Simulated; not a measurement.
The hassium ion Hs104+, 4 electrons, occupied as [He] 2s2 (the NIST ground configuration). All-electron calculation, scalar-relativistic Kohn-Sham, r2SCAN, spin-polarised, spherical densities, finite nucleus; meta-GGA in the generalised Kohn-Sham scheme; Fermi nuclear charge, rms radius 5.97 fm (estimated from 0.836 A^(1/3) + 0.57 fm). Program: a radial shooting solver on a logarithmic mesh with Libxc functionals.

Normalised radial functions P(r) = r R(r), r in bohr:

```
   r/bohr * 2s (the largest magnitude, 4.94, reaches the edge; | marks zero)
0.0008095                             |         *
 0.000973                             |          *
  0.00117                             |           *
 0.001406                             |            *
 0.001676                             |            *
 0.002015                             |             *
 0.002422                             |              *
 0.002911                             |               *
   0.0035                             |               *
 0.004207                             |               *
 0.005056                             |              *
 0.006078                             |            *
 0.007306                             |          *
 0.008781                             |       *
  0.01056                             |   *
  0.01269                            *|
  0.01513                      *      |
  0.01819                *            |
  0.02186          *                  |
  0.02628      *                      |
  0.03158   *                         |
  0.03796  *                          |
  0.04563    *                        |
  0.05485        *                    |
  0.06593              *              |
  0.07925                   *         |
  0.09526                        *    |
   0.1145                           * |
   0.1376                            *|
```

2s: eigenvalue -49047 eV, 1 radial node at r = 0.0122 bohr, <r> = 0.0428 bohr, 90 % of the charge inside 0.0674 bohr.

Cost: the calculation behind this took 0.06 s (wall time) on one thread (processor not recorded).
